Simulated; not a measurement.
Spin states of Al(Me)2H, started from a rough parent molecule geometry. Each multiplicity (1, 3) was relaxed separately from this start (or a copy with other small noise):

```xyz
10

Al     0.5250    -0.1418    -0.3609
C     -0.4209    -1.7091     0.3951
H     -0.3393    -2.6044    -0.2474
H     -1.4969    -1.5098     0.5287
H     -0.0517    -1.9975     1.4024
C      0.0569     1.7842    -0.1616
H      0.7022     2.4493    -0.7772
H      0.1624     2.1734     0.8461
H     -0.9609     1.9993    -0.4438
H      1.8232    -0.4437    -1.1814
```

Charge 0. Energies are electronic, without zero-point terms. Runs at multiplicity 5 are not shown (unconverged, doubtful or too high), so this orders the listed states alone. The multiplicity alone is fixed; the spatial state is the one that the search reached.

### Question
Which multiplicity is lowest with r2SCAN/def2-TZVP (unrestricted), and by how much?

### Answer
Singlet < triplet. The singlet lies lowest; the triplet follows 71.9 kcal/mol above it.

```
state    ΔE (kcal/mol)  <S²>  point group                                        bonding                                                      Hessian
-------  -------------  ----  -----------  ---------------------------------------------  -----------------------------------------------------------
singlet            0.0  0.00           Cs                    same bonds, trigonal planar  not proven a minimum (small imaginary modes left: 19i cm⁻¹)
triplet           71.9  2.01           C1  same bonds, pyramidal, angles summing to 293°                                                      minimum
```

- singlet: distances Al1–C2 1.953 Å, Al1–C6 1.953 Å, Al1–H10 1.594 Å; angles at Al1 119, 120, 121°.
- triplet: distances Al1–C2 2.263 Å, Al1–C6 1.971 Å, Al1–H10 1.661 Å; angles at Al1 70, 107, 116°.
